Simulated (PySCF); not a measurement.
Members of one series of related molecules.

All values: CAM-B3LYP/def2-SVPD (PySCF) at GFN2-xTB geometries, gas phase, one conformer each. Core orbitals are frozen in the response; Δα² is half the sum of the squared differences of the principal polarisabilities.

Question: Rank by HOMO energy, lowest first.
A. `O[Si@@H]1CC=CN1[SiH3]`
B. `C=CC[Si@@H](O)N[SiH3]`
C. `C=CC[Si@@H](O)NC`

Answer: B (-8.49 eV), C (-8.25 eV), A (-7.20 eV).

Question: Rank by polarisability anisotropy Δα, highest first.
A. `[CH2:1]=[CH:2][CH2:3][Si@@H:4]([OH:5])[NH:6][SiH3:7]` with C1–C2–C3–Si4 95°, C2–C3–Si4–O5 -56°, C3–Si4–O5–H 36°, C3–Si4–N6–Si7 51°
B. `[CH2:1]=[CH:2][CH2:3][Si@H:4]([SH:5])[NH:6][SiH3:7]` with C1–C2–C3–Si4 -102°, C2–C3–Si4–S5 57°, C3–Si4–S5–H -21°, C3–Si4–N6–Si7 -56°
C. `[CH2:1]=[CH:2][CH2:3][Si@@H:4]([OH:5])[NH:6][CH3:7]` with C1–C2–C3–Si4 97°, C2–C3–Si4–O5 -54°, C3–Si4–O5–H 48°, C3–Si4–N6–C7 -174°
D. `[OH:1][Si@@:2]1([NH:3][SiH3:4])[CH:5]=[CH:6][CH2:7]1` with H–O1–Si2–N3 -178°, O1–Si2–N3–Si4 -169°

Answer: B (4.51 Å³), A (4.18 Å³), C (3.70 Å³), D (2.20 Å³).

All values together:

```json
{"SMILES": "C=CC[Si@@H](O)N[SiH3]", "change": "parent", "formula": "C3H11NOSi2", "μ (D)": "1.03", "HOMO (eV)": "-8.49", "LUMO (eV)": "0.93", "α (Å³)": "14.48", "Δα (Å³)": "4.18", "electrons": "72", "α per electron (Å³)": "0.201"}
{"SMILES": "O[Si@@H]1CC=CN1[SiH3]", "change": "ring closed by a new N-C bond", "formula": "C3H9NOSi2", "μ (D)": "1.20", "HOMO (eV)": "-7.20", "LUMO (eV)": "0.89", "α (Å³)": "13.72", "Δα (Å³)": "4.62", "electrons": "70", "α per electron (Å³)": "0.196"}
{"SMILES": "C=CC[Si@H](S)N[SiH3]", "change": "O replaced by S", "formula": "C3H11NSSi2", "μ (D)": "1.62", "HOMO (eV)": "-8.48", "LUMO (eV)": "0.78", "α (Å³)": "17.10", "Δα (Å³)": "4.51", "electrons": "80", "α per electron (Å³)": "0.214"}
{"SMILES": "C=CC[Si@@H](O)NC", "change": "Si replaced by C", "formula": "C4H11NOSi", "μ (D)": "1.76", "HOMO (eV)": "-8.25", "LUMO (eV)": "1.11", "α (Å³)": "12.72", "Δα (Å³)": "3.70", "electrons": "64", "α per electron (Å³)": "0.199"}
{"SMILES": "O[Si@@]1(N[SiH3])C=CC1", "change": "ring closed by a new Si-C bond", "formula": "C3H9NOSi2", "μ (D)": "0.98", "HOMO (eV)": "-8.51", "LUMO (eV)": "0.74", "α (Å³)": "13.53", "Δα (Å³)": "2.20", "electrons": "70", "α per electron (Å³)": "0.193"}
```

Conformers: `[CH2:1]=[CH:2][CH2:3][Si@@H:4]([OH:5])[NH:6][SiH3:7]` with C1–C2–C3–Si4 95°, C2–C3–Si4–O5 -56°, C3–Si4–O5–H 36°, C3–Si4–N6–Si7 51°; `[OH:1][Si@@H:2]1[CH2:3][CH:4]=[CH:5][N:6]1[SiH3:7]` with H–O1–Si2–C3 54°; `[CH2:1]=[CH:2][CH2:3][Si@H:4]([SH:5])[NH:6][SiH3:7]` with C1–C2–C3–Si4 -102°, C2–C3–Si4–S5 57°, C3–Si4–S5–H -21°, C3–Si4–N6–Si7 -56°; `[CH2:1]=[CH:2][CH2:3][Si@@H:4]([OH:5])[NH:6][CH3:7]` with C1–C2–C3–Si4 97°, C2–C3–Si4–O5 -54°, C3–Si4–O5–H 48°, C3–Si4–N6–C7 -174°; `[OH:1][Si@@:2]1([NH:3][SiH3:4])[CH:5]=[CH:6][CH2:7]1` with H–O1–Si2–N3 -178°, O1–Si2–N3–Si4 -169°.

Give the shifts from the parent, `C=CC[Si@@H](O)N[SiH3]`.

```tsv
SMILES	change in μ (D)	change in HOMO (eV)	change in LUMO (eV)	change in mean α (Å³)
O[Si@@H]1CC=CN1[SiH3]	+0.17	+1.29	-0.04	-0.76
C=CC[Si@H](S)N[SiH3]	+0.59	+0.01	-0.15	+2.62
C=CC[Si@@H](O)NC	+0.73	+0.24	+0.18	-1.76
O[Si@@]1(N[SiH3])C=CC1	-0.05	-0.02	-0.19	-0.95
```

Time and hardware: 5 timed runs behind this (TDDFT CAM-B3LYP/def2-SVPD; inputs of 16 to 18 atoms) took 62 to 99 s of wall time each (median 90 s), on one thread of AMD EPYC 7R43 or Arm Neoverse N1. The hosts were shared with other jobs, which can slow a run.
